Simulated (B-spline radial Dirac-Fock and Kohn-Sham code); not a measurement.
Calculated with an atomic code on a B-spline grid, using Dirac-Fock orbitals of the configuration average with a finite nucleus.

Q: This computed X-ray form factor belongs to an atom or ion in its tabulated ground configuration. Which?

| sin θ/λ (Å⁻¹) | f₀ |
| --- | --- |
| 0.1 | 16.988 |
| 0.5 | 16.715 |
| 0.6 | 16.593 |
| 0.7 | 16.450 |
| 0.8 | 16.287 |
| 1.1 | 15.694 |
| 1.8 | 13.863 |
| 2.5 | 11.796 |
| 6 | 5.850 |

A: Cf⁸¹⁺, with 17 electrons in [Ne] 3s2 3p5. f₀ tends to the number of electrons as s goes to zero, which the first rows give only roughly, and the rate of fall reflects the nuclear charge, 98.

Q: This computed X-ray form factor belongs to an atom or ion in its tabulated ground configuration. Which?

| sin θ/λ (Å⁻¹) | f₀ |
| --- | --- |
| 0.04 | 74.800 |
| 0.05 | 74.688 |
| 0.16 | 71.935 |
| 0.19 | 70.758 |
| 0.48 | 55.060 |
| 0.58 | 49.709 |
| 0.69 | 44.568 |
| 0.83 | 39.169 |
| 1 | 33.923 |

A: Ac¹⁴⁺, with 75 electrons in [Xe] 4f14 5d7. f₀ tends to the number of electrons as s goes to zero, which the first rows give only roughly, and the rate of fall reflects the nuclear charge, 89.

Q: This computed X-ray form factor belongs to an atom or ion in its tabulated ground configuration. Which?

```
sin θ/λ (Å⁻¹)      f₀
         0.05  23.996
          0.2  23.935
         0.25  23.899
          0.3  23.854
         0.35  23.802
          0.6  23.425
          1.1  22.145
            2  18.599
          2.5  16.342
```

A: Hs⁸⁴⁺, with 24 electrons in [Ar] 3d6. f₀ tends to the number of electrons as s goes to zero, which the first rows give only roughly, and the rate of fall reflects the nuclear charge, 108.

Q: This computed X-ray form factor belongs to an atom or ion in its tabulated ground configuration. Which?

| sin θ/λ (Å⁻¹) | f₀ |
| --- | --- |
| 0.16 | 49.472 |
| 0.19 | 48.868 |
| 0.3 | 45.954 |
| 0.37 | 43.655 |
| 0.72 | 30.860 |
| 1.12 | 20.841 |
| 1.73 | 14.689 |
| 2.68 | 9.003 |
| 5.17 | 4.139 |

A: Tm¹⁸⁺, with 51 electrons in [Kr] 4d10 4f5. f₀ tends to the number of electrons as s goes to zero, which the first rows give only roughly, and the rate of fall reflects the nuclear charge, 69.
